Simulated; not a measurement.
Fractional charge and spin in the 6d shell of hassium: the spin-up occupation runs from 1 to 2 and the spin-down occupation from 1 to 2; the fullest corner is Hs3+, [Rn] 5f14 7s(up 0.5, down 0.5) 6d(up 2, down 2). All-electron calculation, scalar-relativistic Kohn-Sham, SCAN, spin-polarised, spherical densities, finite nucleus; meta-GGA in the generalised Kohn-Sham scheme; Fermi nuclear charge, rms radius of each element as measured or else 0.836 A^(1/3) + 0.57 fm. Program: a radial shooting solver on a logarithmic mesh with Libxc functionals. Energy (eV) above the fullest corner. The planes named below are the two flat planes that join the four corners, with an edge along up + down = one added electron.

| down \ up | 1 | 1.25 | 1.5 | 1.75 | 2 |
|---|---|---|---|---|---|
| 1 | 92.893 | 78.552 | 64.985 | 52.183 | 40.140 |
| 1.25 | 78.552 | 65.034 | 52.278 | 40.277 | 29.022 |
| 1.5 | 64.985 | 52.278 | 40.323 | 29.110 | 18.632 |
| 1.75 | 52.183 | 40.277 | 29.110 | 18.674 | 8.961 |
| 2 | 40.140 | 29.022 | 18.632 | 8.961 | 0.000 |

Corners above the fullest one (they belong to Hs4+ and the next ion): (up 2, down 1) 40.140 eV, (up 1, down 2) 40.140 eV, (up 1, down 1) 92.893 eV. With half an added electron in each spin the energy lies 0.183 eV from the planes, and with half an added electron in spin up alone -1.532 eV. The planes are only a guide here: the flat-plane condition holds for ground states with one frontier orbital, while this shell lies below other occupied shells, so the corners above the fullest one are inner-hole states and not the ground states of those ions.

Run times: 15 timed runs behind this took 0.36 to 3.8 s of wall time each (median 0.37 s), on one thread (processor not recorded).
